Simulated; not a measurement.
`C#C[O][SnH2][NH2]` + H₂ → `[NH2][SnH3]` + `C#CO`  (hydrogenolysis of the Sn–O bond)

Calculated with an electronic-structure code (gas phase, PBE0-D4/def2-TZVP geometries, no zero-point term in ΔE). CCSD(T)/CBS adds triple-zeta CCSD(T) − MP2 to the extrapolated MP2 energy (def2 sets, frozen cores). This one scheme is used for every species. DFT in def2-TZVPP. B3LYP here is the variant with VWN-RPA as its local correlation; programs differ in this. Elements past krypton have def2 core potentials. For Sn outer-core shells are correlated without core-valence functions, which leaves a few kJ/mol of doubt a bond. Each species was taken in one conformer, which may not be the lowest.

`C#C[O][SnH2][NH2]`:

Cartesian coordinates in Å:
```
C 0.528 -0.768 2.375
C -0.301 -0.224 1.689
O -1.168 0.353 0.945
Sn -0.482 0.994 -0.860
N 0.427 -0.529 -1.779
H 1.223 -1.245 3.020
H -1.922 1.417 -1.643
H 0.648 2.196 -0.474
H -0.180 -1.306 -2.002
H 1.226 -0.887 -1.271
```

H₂:

```xyz
2

H     0.232    0.224   -0.188
H    -0.232   -0.224    0.188
```

`[NH2][SnH3]`:

```xyz
7

N     0.184    1.223   -0.350
Sn    0.063   -0.747    0.135
H    -0.536    1.514   -1.000
H     0.121    1.832    0.457
H     0.219   -1.599   -1.333
H     1.364   -1.048    1.193
H    -1.415   -1.173    0.898
```

`C#CO`:

Cartesian coordinates in Å:
```
C 0.931 -0.266 -0.549
C -0.090 -0.136 0.064
O -1.201 -0.071 0.738
H 1.836 -0.375 -1.094
H -1.476 0.848 0.840
```

```json
{"level": "PBE-D4", "ΔE (kJ/mol)": "47.7", "difference from CCSD(T)/CBS": "-4.2"}
{"level": "r2SCAN-D4", "ΔE (kJ/mol)": "53.1", "difference from CCSD(T)/CBS": "1.2"}
{"level": "PBE0-D4", "ΔE (kJ/mol)": "40.4", "difference from CCSD(T)/CBS": "-11.5"}
{"level": "B3LYP-D4", "ΔE (kJ/mol)": "49.7", "difference from CCSD(T)/CBS": "-2.2"}
{"level": "ωB97X-V", "ΔE (kJ/mol)": "44.9", "difference from CCSD(T)/CBS": "-7.0"}
{"level": "ωB97M-V", "ΔE (kJ/mol)": "43.2", "difference from CCSD(T)/CBS": "-8.7"}
{"level": "B2PLYP", "ΔE (kJ/mol)": "46.4", "difference from CCSD(T)/CBS": "-5.5"}
{"level": "PBE", "ΔE (kJ/mol)": "41.1", "difference from CCSD(T)/CBS": "-10.8"}
{"level": "r2SCAN", "ΔE (kJ/mol)": "51.2", "difference from CCSD(T)/CBS": "-0.7"}
{"level": "PBE0", "ΔE (kJ/mol)": "34.4", "difference from CCSD(T)/CBS": "-17.5"}
{"level": "B3LYP", "ΔE (kJ/mol)": "39.1", "difference from CCSD(T)/CBS": "-12.8"}
{"level": "HF/def2-TZVPP", "ΔE (kJ/mol)": "28.1", "difference from CCSD(T)/CBS": "-23.8"}
{"level": "MP2/def2-TZVPP", "ΔE (kJ/mol)": "55.0", "difference from CCSD(T)/CBS": "3.1"}
{"level": "SCS-MP2/def2-TZVPP", "ΔE (kJ/mol)": "50.3", "difference from CCSD(T)/CBS": "-1.6"}
{"level": "CCSD/def2-TZVPP", "ΔE (kJ/mol)": "38.3", "difference from CCSD(T)/CBS": "-13.6"}
{"level": "CCSD(T)/def2-TZVPP", "ΔE (kJ/mol)": "44.7", "difference from CCSD(T)/CBS": "-7.2"}
{"level": "HF/def2-QZVPP", "ΔE (kJ/mol)": "30.1", "difference from CCSD(T)/CBS": "-21.8"}
{"level": "MP2/def2-QZVPP", "ΔE (kJ/mol)": "59.8", "difference from CCSD(T)/CBS": "7.9"}
{"level": "SCS-MP2/def2-QZVPP", "ΔE (kJ/mol)": "54.6", "difference from CCSD(T)/CBS": "2.7"}
{"level": "HF/CBS(def2)", "ΔE (kJ/mol)": "30.3", "difference from CCSD(T)/CBS": "-21.6"}
{"level": "MP2/CBS(def2)", "ΔE (kJ/mol)": "62.2", "difference from CCSD(T)/CBS": "10.3"}
{"level": "CCSD/CBS(def2)", "ΔE (kJ/mol)": "45.5", "difference from CCSD(T)/CBS": "-6.4"}
{"level": "CCSD(T)/CBS", "ΔE (kJ/mol)": "51.9", "difference from CCSD(T)/CBS": "0"}
```

Largest T1 diagnostic among the species: 0.014.

From PBE to PBE0 (25 % exact exchange), in def2-TZVPP and without D4, ΔE moves by −6.7 kJ/mol. In def2-TZVPP, CCSD(T) changes the Hartree–Fock value by +16.6 kJ/mol (the triples alone add +6.3 kJ/mol) and MP2 changes it by +26.9 kJ/mol.

CCSD(T)/CBS has its own doubt, a few kJ/mol and more with outer-core shells, so smaller differences from it don't rank the levels.

Wall times of runs on species here (2 to 10 atoms): PBE-D4/def2-TZVPP single point (4 runs), 0.1 to 2.8 s each; B97M-V/def2-TZVPP single point (3 runs), 0.15 to 7 s each; r2SCAN-D4/def2-TZVPP single point (4 runs), 0.2 to 5.5 s each; PBE0-D4/def2-TZVP relaxation (4 runs), 0.15 to 95 s each; MP2/def2-QZVPP single point (2 runs), 9.5 to 23 s each; CCSD(T)/def2-TZVPP single point (4 runs), 0.1 s to 4.7 min each. They ran on 2 to 4 threads of Arm Neoverse V1 or Arm Neoverse V2 (where recorded). Some hosts were shared, so the times are rough. The program was a development build.
